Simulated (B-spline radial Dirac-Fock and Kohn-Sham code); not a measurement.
## Compton profile of Ac⁸⁰⁺

System: Ac⁸⁰⁺ in the configuration 1s2 2s2 2p5.

The run's input, task.json:

```json
{"items": [{
  "Z": 89,
  "q": 80,
  "cfg": [[1, 0, 2], [2, 0, 2], [2, 1, 5]],
  "A": 227,
  "rrms": 5.6697,
  "do": ["scatter"],
  "s": [0.0, 0.05, 0.1, 0.15, 0.2, 0.25, 0.3, 0.35, 0.4, 0.45, 0.5, 0.6, 0.7, 0.8, 0.9, 1.0, 1.1, 1.2, 1.4, 1.6, 1.8, 2.0, 2.5, 3.0, 3.5, 4.0, 5.0, 6.0],
  "pz": [0, 0.1, 0.2, 0.3, 0.4, 0.5, 0.6, 0.8, 1.0, 1.2, 1.4, 1.6, 1.8, 2.0, 2.5, 3.0, 4.0, 5.0, 7.0, 10.0, 15.0, 20.0, 30.0, 40.0, 60.0, 100.0],
  "hv_scatter": [1000, 2000, 8047.8, 17479.3, 20000, 30000, 200000, 500000]
}]}
```

Command: `python xray_run.py task.json out`

Level of theory: the impulse approximation on configuration-average Dirac-Fock orbitals; a radial B-spline solver. pz is in atomic units of momentum; subshell profiles are per electron, for a selection of subshells; open shells are spread over both j values by their weights.

```csv
pz,J total,J 1s1/2,J 2p1/2,J 2p3/2
0,0.1433,0.00781,0.0132,0.0153
1.4,0.1429,0.00780,0.0132,0.0153
1.6,0.1428,0.00780,0.0132,0.0153
1.8,0.1427,0.00780,0.0132,0.0153
2,0.1426,0.00780,0.0132,0.0153
2.5,0.1422,0.00779,0.0132,0.0153
3,0.1417,0.00779,0.0132,0.0153
4,0.1405,0.00777,0.0132,0.0153
5,0.1390,0.00775,0.0132,0.0153
7,0.1350,0.00769,0.0131,0.0153
10,0.1269,0.00758,0.0130,0.0150
15,0.1095,0.00731,0.0124,0.0139
20,0.08986,0.00695,0.0112,0.0121
30,0.05519,0.00607,0.00789,0.00751
40,0.03296,0.00509,0.00479,0.00392
60,0.01352,0.00329,0.00152,0.000914
100,0.003652,0.00123,0.000191,6.73e-05
```

J(0) = 0.1433. The 2s1/2 subshell gives the largest part, 38 %.

Mean momentum ⟨p⟩ by subshell (a.u.): 1s1/2 105, 2s1/2 38.1, 2p1/2 49.3, 2p3/2 40.7.

Values without a named source are computed, but for edge energies of neutral atoms, which are taken from tables.
